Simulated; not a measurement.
Results of a calculation; reference values are marked as such.
Species: neutral hassium. Configuration: [Rn] 5f14 6d6 7s2. Level of theory: scalar-relativistic Kohn-Sham, PBE, spin-polarised, spherical densities, point nucleus; open shells are filled with parallel spins first (spin-orbit coupling, left out, can overturn this in heavy ions) (a radial shooting solver on a logarithmic mesh with Libxc functionals).

X-ray form factor f0, the Fourier transform of the density (f0(0) = 108):

sin(theta)/lambda (1/angstrom),f0 (electrons)
0.05,106.531
0.1,102.724
0.15,97.760
0.2,92.529
0.25,87.440
0.3,82.618
0.4,73.856
0.5,66.285
0.6,59.856
0.8,49.869
1,42.676
1.25,36.151
1.5,31.159
2,23.318

Time and hardware: the calculation behind this took 0.48 s on one thread (processor not recorded).
